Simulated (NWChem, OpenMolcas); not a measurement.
# Worked example: vertical ionisation energy of C4H14AuClP2 (SMILES C[PH](C)->[Au]([Cl])<-[PH](C)C)

The species is C4H14AuClP2 (22 atoms), meant as a singlet with charge 0. As SMILES, `C[PH](C)->[Au]([Cl])<-[PH](C)C`. The shape comes from GFN2-xTB, which is rough for such elements, and wasn't checked as a minimum. This is one conformer, not always the lowest.

```xyz
22

Au    0.1246    0.0132   -1.3728
P     1.8515    0.0046    0.0770
C     2.9705   -1.4309    0.0210
C     2.9874    1.4273    0.0260
H     1.5140    0.0040    1.4188
H     2.3897   -2.3354    0.1989
H     3.7608   -1.3427    0.7669
H     3.4082   -1.4874   -0.9767
H     3.4247    1.4831   -0.9718
H     2.4173    2.3377    0.2084
H     3.7771    1.3265    0.7708
P    -1.7539   -0.0007    0.7768
C    -2.7443    1.3926    0.1110
C    -2.7330   -1.3955    0.0972
H    -2.3502   -0.0095    2.0496
H    -2.3724    2.3330    0.5154
H    -3.7957    1.2664    0.3664
H    -2.6254    1.3929   -0.9723
H    -2.6144   -1.3837   -0.9861
H    -2.3533   -2.3369    0.4920
H    -3.7853   -1.2805    0.3539
Cl   -1.4978    0.0217   -2.9701
```

Both states at this one shape; open shells run unrestricted unless said. 1 Eh = 27.2114 eV.

```
                                         level     program  singlet C4H14AuClP2 (Eh)  doublet [C4H14AuClP2]+ (Eh)  HOMO of the first (eV)
SVWN/def2-SV(P) (RICD fitting, core potential)  OpenMolcas              -1435.383062                 -1435.091306                   -5.35
                UGAM/def2-SVP (core potential)      NWChem              -1439.628708                 -1439.364424                   -4.71
```

Problem. Work out the vertical ionisation energy at each level.

Solution. 
1. SVWN/def2-SV(P) (RICD fitting, core potential): -1435.091306 − (-1435.383062) = 0.291756 Eh = 7.94 eV; −ε(HOMO) = 5.35 eV.
2. UGAM/def2-SVP (core potential): -1439.364424 − (-1439.628708) = 0.264284 Eh = 7.19 eV; −ε(HOMO) = 4.71 eV.

No measured value is set beside it here; the levels span 7.19 to 7.94 eV. In semi-local functionals −ε(HOMO) lies far under the ionisation energy, a result of self-interaction, while the difference of totals does much better. Spin-orbit coupling, which splits open shells on such heavy atoms by tenths of an eV, is left out.

Wall time of the runs with 22 atoms in the input: NWChem (2 runs), 2.1 to 18 min each on one thread of AMD EPYC 9R14 (Zen 4). The times give a sense of scale. The hosts were shared with other jobs, which can slow a run.
